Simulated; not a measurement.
Rh4+, configuration [Kr] 4d5. Method: Dirac Kohn-Sham, PBE, spin-unpolarised, spherical densities, finite nucleus; open shells fill j = l - 1/2 first; Fermi nuclear charge, rms radius 4.4945 fm; computed with a radial shooting solver on a logarithmic mesh with Libxc functionals.

Normalised radial functions P(r) = r R(r) (large component), r in bohr:

r,3d5/2,4s1/2,4d3/2
0.00189,0.0000,0.0736,0.0000
0.002461,0.0000,0.0919,0.0000
0.003205,0.0001,0.1137,0.0000
0.00414,0.0002,0.1383,0.0001
0.00539,0.0003,0.1667,0.0002
0.007019,0.0007,0.1968,0.0003
0.00914,0.0016,0.2258,0.0007
0.0119,0.0033,0.2488,0.0014
0.0155,0.0070,0.2582,0.0028
0.02018,0.0143,0.2436,0.0057
0.02628,0.0289,0.1930,0.0112
0.03421,0.0568,0.0962,0.0217
0.0442,0.1062,-0.0428,0.0400
0.05755,0.1950,-0.2149,0.0726
0.07494,0.3412,-0.3687,0.1253
0.09758,0.5620,-0.4268,0.2031
0.1271,0.8595,-0.3098,0.3035
0.1654,1.2010,0.0026,0.4083
0.2154,1.5059,0.4026,0.4768
0.2805,1.6597,0.6507,0.4501
0.3653,1.5687,0.5060,0.2765
0.4718,1.2490,-0.0366,-0.0365
0.6144,0.7981,-0.7345,-0.4382
0.8,0.3941,-1.1594,-0.7877
1.042,0.1416,-1.0936,-0.9484
1.356,0.0342,-0.6976,-0.8703
1.766,0.0050,-0.3022,-0.6253
2.3,0.0004,-0.0847,-0.3459
2.995,0.0000,-0.0140,-0.1392
3.9,0.0000,-0.0012,-0.0366

3d5/2: eigenvalue -352.66 eV, 0 radial nodes, <r> = 0.372 bohr, 90 % of the charge inside 0.590 bohr. 4s1/2: eigenvalue -134.86 eV, 3 radial nodes at r = 0.0411, 0.165, 0.465 bohr, <r> = 0.967 bohr, 90 % of the charge inside 1.40 bohr. 4d3/2: eigenvalue -54.806 eV, 1 radial node at r = 0.460 bohr, <r> = 1.30 bohr, 90 % of the charge inside 1.99 bohr.

Cost: the run behind this took 0.14 s on one thread of Arm Neoverse N1. The host was shared with other jobs.
